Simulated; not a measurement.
Calculated with an electronic-structure code (gas phase, PBE0-D4/def2-TZVP geometries, no zero-point term in ΔE). CBS: MP2 limit from def2 TZ/QZ plus the TZ coupled-cluster correction, frozen cores. This one scheme is used for every species. DFT in def2-TZVPP. Scalar relativity is left out up to krypton. One conformer a species, not always the lowest.

Consider the formal exchange of groups at the Si–B bond: `OB[SiH2][ZnH]` + `O[SiH3]` → `O[SiH2][SiH2][ZnH]` + `BO`.

`OB[SiH2][ZnH]`:

Cartesian coordinates in Å:
```
O 0.276 0.386 2.120
B -0.301 -0.381 1.165
Si 0.571 -0.540 -0.645
Zn -0.348 1.097 -2.112
H -0.234 0.433 2.934
H -1.362 -0.907 1.398
H 0.298 -1.893 -1.217
H 2.053 -0.369 -0.580
H -0.954 2.174 -3.063
```

`O[SiH3]`:

Z-matrix (Å, degrees):
```
Si
O 1 1.648
H 1 1.489 2 111.7
H 1 1.489 2 111.7 3 120.9
H 1 1.481 2 105.9 3 -119.6
H 2 0.957 1 117.9 3 -60.5
```

`O[SiH2][SiH2][ZnH]`:

Cartesian coordinates in Å:
```
O -1.777 -1.394 -0.019
Si -0.329 -1.182 0.757
Si 0.549 0.975 0.481
Zn 0.774 1.646 -1.788
H -1.773 -1.382 -0.976
H -0.615 -1.478 2.184
H 0.684 -2.164 0.264
H -0.309 1.941 1.229
H 1.887 0.978 1.151
H 0.909 2.061 -3.282
```

`BO`:

Z-matrix (Å, degrees):
```
B
O 1 1.348
H 1 1.196 2 116.8
H 1 1.202 2 120.7 3 -180.0
H 2 0.961 1 113.5 3 180.0
```

```json
{"level": "PBE-QIDH", "ΔE (kcal/mol)": "-4.1"}
{"level": "PBE0", "ΔE (kcal/mol)": "-4.2"}
{"level": "MP2/def2-SVP", "ΔE (kcal/mol)": "-2.7"}
{"level": "MP2/def2-QZVPP", "ΔE (kcal/mol)": "-3.9"}
```

**Question.** What does CCSD(T)/CBS give? (Estimate.)

**Answer.** The program gave: -4.0 kcal/mol. The listed levels differ from it by -0.1, -0.2, 1.3, 0.1 kcal/mol.

**Question.** What do rigid-rotor, harmonic-oscillator terms from PBE0-D4/def2-TZVP frequencies (298.15 K, 1 bar) make of the CCSD(T)/CBS value? (An estimate is asked.)

**Answer.** Computed: ΔZPE = +0.3 kcal/mol, ΔH = -3.5 kcal/mol, ΔS = 3 J/(mol·K), ΔG = -3.7 kcal/mol. Modes under 50 cm⁻¹ make the entropy rough.

Largest T1 diagnostic among the species: 0.016.

Leaving LDA and LC-ωPBE aside and taking each functional with its dispersion term where it has one, the values, not all of them listed here, spread over 1.2 kcal/mol, from PBE0-D4 to B2PLYP. The D4 term adds −0.8 kcal/mol with B3LYP and −0.5 kcal/mol with PBE0; it sums over pairs of atoms, weighted by their polarisabilities, and B3LYP, whose exchange is more repulsive, gets the larger term. At CCSD(T), def2-SVP lies +1.6 kcal/mol from the extrapolated value and def2-TZVPP +0.4 kcal/mol.

CCSD(T)/CBS has its own doubt, a few kJ/mol, so smaller differences from it don't rank the levels.

B3LYP here is the variant with VWN-RPA as its local correlation; programs differ in this.

Wall times of runs on species here (5 to 10 atoms): CCSD(T)/def2-SVP single point (2 runs), 0.3 to 0.4 s each on 2 threads; PBE0-D4/def2-TZVPP single point (4 runs), 0.65 to 7 s each on 2 to 4 threads; CCSD(T)/def2-TZVPP single point (2 runs), 2.5 to 5.5 s each on 2 threads; MP2/def2-QZVPP single point, 4.3 s on 2 threads; CCSD(T)/def2-QZVPP single point, 37 s on 2 threads; PBE0-D4/def2-TZVP vibrational analysis (4 runs), 13 s to 3 min each on 2 to 4 threads. The processor was Arm Neoverse V1 (where recorded). Some hosts were shared with other jobs. The program was a development build.
